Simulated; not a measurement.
PBE against CCSD(T) for [BCl]+. Each level is taken at its own relaxed geometries (where no basis is named, def2-TZVP; correlated levels with the program's default frozen cores; DFT functionals carry a dispersion term only where D3 is named; B3LYP without a tag has the VWN-RPA local term).

The structure compared is the lowest at CCSD(T) among those that both levels reach and that pass the checks made (modes over 15 cm⁻¹, clear bonding, no singlet with degenerate open orbitals and, where defined, T1 under 0.022 for singlets or 0.03 for open shells and <S²> within 0.1 of the pure value). Its geometry at CCSD(T):

```xyz
2

B     -0.4891    -0.4311    -0.4672
Cl     0.4891     0.4311     0.4672
```
Charge +1, spin multiplicity 2.

```csv
quantity,B3LYP/6-31G*,HF/6-31G*,PBE,r2SCAN,B3LYP (VWN5),PBE0,CCSD(T)
mean Cl–B bond of the doublet (Å),1.608,1.597,…,1.600,1.601,1.596,1.604
highest mode of the doublet (cm⁻¹),1143,1196,…,1152,1139,1160,1146
```

Estimate the withheld PBE values from the levels shown.


- mean Cl–B bond of the doublet (Å), PBE: 1.608
- highest mode of the doublet (cm⁻¹), PBE: 1123

PBE − CCSD(T): mean Cl–B bond of the doublet (Å) +0.004; highest mode of the doublet (cm⁻¹) -23.

Open shells are unrestricted. CCSD(T) started from a stationary point reached with PBE0/def2-TZVP. Multiplicity 4 is left out (unconverged or unlike at the two levels, or too high above the lowest end found). The multiplicity alone is fixed; the levels may sit in different spatial states. 

CCSD(T) is a level with limits of its own, so these are differences from it and not errors. Differences are taken before rounding.
Like structures have the same bonds, angles within 12° and torsions within 30°; open shells and d-metal species must also agree within 0.045 Å and 12 % in the top mode, and such a diatomic may not be both longer by over 0.015 Å and stiffer by over 3 % at one level, to screen out the grossest mismatches of electronic state.
Bonds are judged by distance (1.2 times the sum of covalent radii, 1.32 for bridging hydrogen, 1.5 where pieces are held stiffly; atoms across a flat four-ring of two O, N, S or halogen bridges, and doubly bridged s-block atoms, are not joined).
